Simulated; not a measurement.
Species: the americium ion Am3+. Configuration: [Rn] 5f6. All-electron calculation, scalar-relativistic Kohn-Sham, PBE, spin-unpolarised, spherical densities, finite nucleus; Fermi nuclear charge, rms radius 5.9048 fm. Program: a radial shooting solver on a logarithmic mesh with Libxc functionals.

Normalised radial functions P(r) = r R(r), r in bohr:

r	6p	5f
0.0006142	0.0012	0.0000
0.0008391	0.0019	0.0000
0.001146	0.0031	0.0000
0.001566	0.0051	0.0000
0.002139	0.0083	0.0000
0.002923	0.0135	0.0000
0.003993	0.0218	0.0000
0.005455	0.0346	0.0000
0.007453	0.0536	0.0001
0.01018	0.0802	0.0002
0.01391	0.1139	0.0005
0.019	0.1493	0.0015
0.02596	0.1715	0.0044
0.03547	0.1549	0.0121
0.04845	0.0717	0.0311
0.06619	-0.0768	0.0738
0.09043	-0.2157	0.1562
0.1235	-0.2001	0.2854
0.1688	0.0422	0.4282
0.2306	0.3075	0.4855
0.315	0.2184	0.3283
0.4303	-0.2374	-0.0797
0.5879	-0.4863	-0.5842
0.8032	-0.0793	-0.9162
1.097	0.6138	-0.9288
1.499	0.9209	-0.7099
2.048	0.7001	-0.4254
2.798	0.3134	-0.1953
3.822	0.0790	-0.0637
5.222	0.0094	-0.0124
7.133	0.0004	-0.0012
9.745	0.0000	0.0000

6p: eigenvalue -48.719 eV, 4 radial nodes at r = 0.0570, 0.162, 0.371, 0.832 bohr, <r> = 1.68 bohr, 90 % of the charge inside 2.41 bohr. 5f: eigenvalue -29.563 eV, 1 radial node at r = 0.409 bohr, <r> = 1.24 bohr, 90 % of the charge inside 1.98 bohr.

The calculation behind this took 0.24 s (wall time) on one thread (processor not recorded).
